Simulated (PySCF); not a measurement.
CH₅Ge₂N, SMILES [CH]1[GeH2][GeH2][N]=1. Atoms are numbered in the order given.

```xyz
9

C     -1.5804     0.4897     0.0000
N     -1.5457    -0.7875     0.0000
Ge     0.3339    -1.2111     0.0000
Ge     0.2902     1.2562     0.0000
H     -2.5477     1.0297     0.0000
H      0.7258    -2.0148    -1.2602
H      0.7258    -2.0148     1.2602
H      0.7136     2.0643    -1.2525
H      0.7136     2.0643     1.2525
```

Geometry optimised at B3LYP-D3(BJ)/def2-SVP. The structure was generated by enumeration, and PubChem lists no compound with its InChIKey, so it may never have been made.

Two levels are set side by side: PBE/pcSseg-1 (PySCF) and B3LYP/pcSseg-1 (PySCF). GIAO shifts against GeH4 (⁷³Ge), NH3 (¹⁵N), TMS (¹H), TMS (¹³C) at the same level; non-relativistic, no solvent, atoms listed together averaged. Differences are taken from unrounded values.

| quantity | B3LYP |
|---|---|
| δ(¹³C) of C1 (ppm) | 210.0 |
| δ(¹⁵N) of N2 (ppm) | 570.3 |
| δ(⁷³Ge) of Ge3 (ppm) | 301.7 |
| δ(⁷³Ge) of Ge4 (ppm) | 269.2 |
| δ(¹H) of H5 (ppm) | 10.04 |
| δ(¹H) of H6, H7 (ppm) | 6.21 |
| δ(¹H) of H8, H9 (ppm) | 6.30 |

What does PBE give, and how far is it from B3LYP? (An estimate is asked for; the answer gives what the named calculation found.)


```json
[
 {"quantity": "δ(¹³C) of C1 (ppm)", "PBE": "207.9", "PBE minus B3LYP": "-2.1"},
 {"quantity": "δ(¹⁵N) of N2 (ppm)", "PBE": "555.7", "PBE minus B3LYP": "-14.6"},
 {"quantity": "δ(⁷³Ge) of Ge3 (ppm)", "PBE": "303.6", "PBE minus B3LYP": "1.8"},
 {"quantity": "δ(⁷³Ge) of Ge4 (ppm)", "PBE": "277.6", "PBE minus B3LYP": "8.5"},
 {"quantity": "δ(¹H) of H5 (ppm)", "PBE": "10.17", "PBE minus B3LYP": "0.13"},
 {"quantity": "δ(¹H) of H6, H7 (ppm)", "PBE": "6.38", "PBE minus B3LYP": "0.16"},
 {"quantity": "δ(¹H) of H8, H9 (ppm)", "PBE": "6.65", "PBE minus B3LYP": "0.36"}
]
```

Rough cost on one machine, each run with all the roots and properties that it gave: B3LYP against PBE within a factor of 2.
